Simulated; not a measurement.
The rutherfordium ion Rf+, 103 electrons, occupied as [Rn] 5f14 6d1 7s2. Calculated with a radial shooting solver on a logarithmic mesh with Libxc functionals: scalar-relativistic Kohn-Sham, BLYP, spin-unpolarised, spherical densities, point nucleus.

Normalised radial functions P(r) = r R(r), r in bohr:

```
   r/bohr * 5p, o 6s, + 6d (the largest magnitude, 1.57, reaches the edge; | marks zero, & curves that meet)
 0.000662                             &o
0.0007768                             & o
0.0009116                             & o
 0.001061                             & o
 0.001245                             & o
 0.001462                             & o
 0.001701                             & o
 0.001997                             & o
 0.002343                             +* o
 0.002728                             +* o
 0.003201                             +* o
 0.003727                             +* o
 0.004373                             + *o
 0.005132                             + *o
 0.005974                             + &
 0.007011                             + o*
 0.008228                             + o *
 0.009578                             +o  *
  0.01124                             &    *
  0.01319                            o+     *
  0.01536                            o+      *
  0.01802                           o +       *
  0.02115                          o  +       *
  0.02462                         o   |+      *
  0.02889                         o   |+      *
   0.0339                         o   |+     *
  0.03947                          o  |+   *
  0.04632                            o| &
  0.05435                           * |o+
  0.06327                       *     | +o
  0.07425                    *        | +  o
  0.08644                  *          | +   o
   0.1014                  *          | +  o
    0.119                     *       |+o
   0.1386                           *o+
   0.1626                        o  + |     *
   0.1908                      o   +  |            *
   0.2222                      o   +  |               *
   0.2607                         o+  |             *
    0.306                            +| o   *
   0.3562                         *   |+      o
    0.418             *               |  +       o
   0.4905     *                       |    +   o
   0.5711  *                          |   o+
   0.6701     *                  o    |   +
   0.7864           *    o            |+
   0.9155           o     *         + |
    1.074         o             &     |
    1.261            o       +     *  |
    1.468                o +         *|
    1.722                 +  o        *
    2.005                 +      o    *
    2.353                  +        o *
    2.761                   +        o*
    3.215                     +       &
    3.772                       +     &
    4.427                         +   &
    5.154                          +  &
    6.048                           + &
    7.097                            +&
    8.262                             &
    9.696                             &
```

5p: eigenvalue -344.48 eV, 3 radial nodes at r = 0.0506, 0.144, 0.336 bohr, <r> = 0.600 bohr, 90 % of the charge inside 0.851 bohr. 6s: eigenvalue -85.873 eV, 5 radial nodes at r = 0.0120, 0.0513, 0.133, 0.289, 0.612 bohr, <r> = 1.14 bohr, 90 % of the charge inside 1.61 bohr. 6d: eigenvalue -9.275 eV, 3 radial nodes at r = 0.131, 0.340, 0.837 bohr, <r> = 2.46 bohr, 90 % of the charge inside 3.83 bohr.

Time and hardware: the run behind this needed 0.28 s (wall time) on one thread (processor not recorded).
